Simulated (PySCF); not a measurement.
Radial density of U(65+) (uranium, charge +65)

B3LYP, [Ar] 3d9, 2D determinant. Computed with PySCF 2.14 in an even-tempered Gaussian basis (16 s from 19 bohr⁻², ratio 2.5; 10 p from 25 bohr⁻², ratio 2.5; 7 d from 25 bohr⁻², ratio 2.5; 4 f from 100 bohr⁻², ratio 2.7; 3 g from 150 bohr⁻², ratio 2.7), with the non-relativistic Hamiltonian (point nucleus).

```tsv
r (bohr)	4πr²ρ (e/bohr)	4πr²(ρα − ρβ)
0.000305	0.6164	0.0000
0.000512	1.678	0.0000
0.000862	4.453	0.0000
0.00145	11.31	-0.0001
0.00244	26.68	-0.0002
0.00410	55.65	-0.0004
0.00690	94.81	-0.0006
0.0116	118.3	0.0016
0.0195	109.3	0.0357
0.0328	131.9	0.3897
0.0552	160.2	2.5132
0.0929	123.5	7.2929
0.156	118.6	5.9194
0.263	15.73	0.6041
0.442	0.1035	0.0036
```

A non-relativistic calculation at this Z misses sizeable relativistic shifts. Spin-orbit coupling, absent here, splits the open shell strongly.
